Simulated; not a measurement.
Reactions of CH₆FNO₂Si, SMILES `NCO[SiH](O)F`.

Isolated molecules relaxed with PBE0-D4/def2-TZVP; ΔE leaves out vibrations. CCSD(T)/CBS is the MP2 limit (def2-TZVPP, def2-QZVPP) plus CCSD(T) − MP2 in def2-TZVPP, frozen cores. This one scheme is used for every species. DFT in def2-TZVPP. def2 core potentials past Kr. For I outer-core shells are correlated without core-valence functions, which leaves a few kJ/mol of doubt a bond. Each species was taken in one conformer, which may not be the lowest.

```
                                                 reaction  r2SCAN-D4 (kJ/mol)
`NCO[SiH](O)F` + `BC[SiH3]` → `BC[SiH](O)F` + `NCO[SiH3]`                  23
`NCO[SiH](O)F` + `NC[SiH3]` → `N[SiH](O)F` + `NCOC[SiH3]`                  50
          `NCO[SiH](O)F` + `CBS` → `CBSCN` + `O[SiH](O)F`                 -28
          `NCO[SiH](O)F` + `CCF` → `NCCCF` + `O[SiH](O)F`                 -13
  `NCO[SiH](O)F` + `C[SiH3]` → `O[SiH](F)[SiH3]` + `COCN`                 212
            `NCO[SiH](O)F` + `CI` → `O[SiH](F)I` + `COCN`                  63
```

Q: Give the CCSD(T)/CBS values in the same order. (An estimate is asked.)

A: Computed: 23, 51, -29, -23, 215, 71 kJ/mol.

Largest T1 diagnostic: 0.013, for `CBS`.

Wall-clock times of runs on species here (5 to 14 atoms): PBE0-D4/def2-TZVPP single point (17 runs), 0.6 to 4.4 s each; PBE0-D4/def2-TZVP vibrational analysis (13 runs), 15 s to 5 min each. They ran on 2 to 4 threads of various AMD EPYC, Arm Neoverse and Intel Xeon processors (where recorded). Some hosts were shared, so the times are rough. The program was a development build.
